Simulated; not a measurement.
Problem. These are the eigenvalues of the occupied orbitals of an atom or ion with whole-number occupations (Ry). Method: scalar-relativistic Kohn-Sham, PBE, spin-unpolarised, spherical densities, point nucleus; computed with a radial shooting solver on a logarithmic mesh with Libxc functionals.

1s: -10784.02
2s: -2094.112
2p: -1670.326
3s: -545.4868
3p: -430.4819
3d: -345.9758
4s: -147.7888
4p: -110.4423
4d: -78.23651
4f: -45.87734
5s: -35.79016
5p: -23.79385
5d: -12.70646
6s: -6.76015
6p: -3.95797
5f: -2.62966

Which element is it, and in what charge state? The configuration may be excited.

Solution. Z = 101, mendelevium, charge +3: Md3+ in [Rn] 5f12. The list shows which subshells hold electrons but not how many an open one holds; the 1s level, -5392 hartree, gives Z - s = 103.8 by -(Z - s)^2/2, which with screening and relativity narrows Z to a few neighbours, and the depths of the outer levels then fix element, charge and occupations together.

The calculation behind this needed 0.21 s of wall time on one thread (processor not recorded).
